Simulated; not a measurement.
Consider the ligand exchange at the Si–F bond: `C=C[Si](F)(F)Cl` + HCl → `C=C[Si](F)(Cl)Cl` + H–F.

Calculated with an electronic-structure code (gas phase, PBE0-D4/def2-TZVP geometries, no zero-point term in ΔE). CCSD(T)/CBS is the MP2 limit (def2-TZVPP, def2-QZVPP) plus CCSD(T) − MP2 in def2-TZVPP, frozen cores. This one scheme is used for every species. Functionals use def2-TZVPP. One conformer a species, not always the lowest.

Question: Is it downhill or uphill in electronic energy at CCSD(T)/CBS, and by how much? (Estimate.)

Answer: The calculation gave: Uphill: ΔE = +48.7 kJ/mol.

Question: What do these levels give: revPBE-D4, B2PLYP, r2SCANh, r2SCAN0, MP2/def2-TZVPP, MP2/CBS(def2)? (An estimate is asked.)

Answer: The calculation gave: revPBE-D4 38.4, B2PLYP 55.9, r2SCANh 52.7, r2SCAN0 52.2, MP2/def2-TZVPP 46.1, MP2/CBS(def2) 41.2 kJ/mol.

Largest T1 diagnostic among the species: 0.011.

The D4 term adds −7.2 kJ/mol with B3LYP and −3.9 kJ/mol with PBE0; it sums over pairs of atoms, weighted by their polarisabilities, and B3LYP, whose exchange is more repulsive, gets the larger term. Leaving LDA and LC-ωPBE aside and taking each functional with its dispersion term where it has one, the values, not all of them listed here, spread over 20.0 kJ/mol, from revPBE-D4 to CAM-B3LYP-D4. In def2-TZVPP, CCSD(T) changes the Hartree–Fock value by −13.9 kJ/mol (the triples alone add −3.1 kJ/mol) and MP2 changes it by −21.4 kJ/mol.

B3LYP here is the variant with VWN-RPA as its local correlation; programs differ in this.

Wall-clock times of runs on species here (2 to 9 atoms): revPBE-D4/def2-TZVPP single point (4 runs), 0.15 to 1.9 s each; PBE0-D4/def2-TZVPP single point (4 runs), 0.15 to 3.3 s each; PBE0-D4/def2-TZVP relaxation (4 runs), 0.65 to 34 s each; PBE0-D4/def2-TZVP vibrational analysis (4 runs), 1.2 s to 2.5 min each. They ran on 2 to 4 threads of Intel Xeon 6975P-C (where recorded). Some hosts were shared, so the times are rough. The program was a development build.
